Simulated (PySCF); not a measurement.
Gas-phase reaction: CH3CF3 + C2HF5 → 2 C2HF3 + 2 HF

Computed with PySCF (xtb for GFN2) and rigid-rotor harmonic-oscillator thermochemistry at 1 bar. † marks an energy on the PBE0/def2-TZVP geometry and frequencies; other levels use their own. 6-31G* has spherical d functions here. All species are closed-shell singlets. The harmonic model lacks anharmonicity and excited electronic states, which grow with temperature; levels with a mode under 35 cm⁻¹ are left out. Internal rotation in CH3CF3, C2HF5 is treated as a harmonic vibration of one conformer, which makes the entropy rough.

ΔH° and ΔS° at 298 K: BLYP/def2-TZVP† 272 kJ, 311 J/K; GFN2-xTB 329 kJ, 303 J/K; HF/6-31G* 471 kJ, 313 J/K; HF/def2-TZVP† 366 kJ, 311 J/K.

Question: With the heat capacities included, give log10 K (1 bar) at 500, 600, 1000, 1600, 1800 K from BLYP/def2-TZVP†, GFN2-xTB, HF/6-31G*, HF/def2-TZVP†.

Answer: 
```
T (K)  BLYP/def2-TZVP†  GFN2-xTB  HF/6-31G*  HF/def2-TZVP†
-----  ---------------  --------  ---------  -------------
500              -12.1     -18.5      -32.7          -21.9
600               -7.3     -12.7      -24.4          -15.5
1000               2.2      -1.2       -7.9           -2.7
1600               7.4       5.0        1.3            4.4
1800               8.4       6.2        2.9            5.6
```
